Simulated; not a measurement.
Reactions of tert-butylamine.

Calculated with an electronic-structure code (gas phase, PBE0-D4/def2-TZVP geometries, no zero-point term in ΔE). CBS: MP2 limit from def2 TZ/QZ plus the TZ coupled-cluster correction, frozen cores. This one scheme is used for every species. Functionals use def2-TZVPP. B3LYP here is the variant with VWN-RPA as its local correlation; programs differ in this. Elements past krypton have def2 core potentials. For Sn outer-core shells are correlated without core-valence functions, which leaves a few kJ/mol of doubt a bond. One conformer a species, not always the lowest.

```json
{"reaction": "`CC(C)(C)N` + `C=CNCC` → `C=CN(CC)C(C)(C)C` + NH₃", "CCSD(T)/CBS(def2) (kJ/mol)": "-3"}
{"reaction": "`CC(C)(C)N` + `NCCN` → `CNCCN` + `CC(C)N`", "CCSD(T)/CBS(def2) (kJ/mol)": "37"}
{"reaction": "`CC(C)(C)N` + `F[Si](F)(F)S` → `CS[Si](F)(F)F` + `CC(C)N`", "CCSD(T)/CBS(def2) (kJ/mol)": "?"}
{"reaction": "`CC(C)(C)N` + `C[O][SnH]([OH])[Cl]` → `C[O][SnH]([Cl])[O]C` + `CC(C)N`", "CCSD(T)/CBS(def2) (kJ/mol)": "70"}
{"reaction": "`CC(C)(C)N` + `O[Si]Cl` → `CC(C)(C)O[Si]Cl` + NH₃", "CCSD(T)/CBS(def2) (kJ/mol)": "?"}
{"reaction": "`CC(C)(C)N` + `CN[SiH](O)O` → `CN(C)[SiH](O)O` + `CC(C)N`", "CCSD(T)/CBS(def2) (kJ/mol)": "41"}
```

Question: Fill in the missing values. (Best estimate.)

Answer: The calculation gave: `CC(C)(C)N` + `F[Si](F)(F)S` → `CS[Si](F)(F)F` + `CC(C)N`: +23.1 kJ/mol; `CC(C)(C)N` + `O[Si]Cl` → `CC(C)(C)O[Si]Cl` + NH₃: +0.7 kJ/mol.

Largest T1 diagnostic: 0.014, for `O[Si]Cl`.

Wall times of runs on species here (4 to 26 atoms): PBE0-D4/def2-TZVPP single point (15 runs), 0.46 to 11 s each on 2 to 4 threads, plus one NVIDIA H100 GPU for 5 of the runs; PBE0-D4/def2-TZVP vibrational analysis (9 runs), 7.5 s to 5.1 min each on 2 to 4 threads, plus one NVIDIA H100 GPU for one of the runs. They ran on various AMD EPYC and Arm Neoverse processors (where recorded). Some hosts and some GPUs were shared, so the times are rough. The program was a development build.
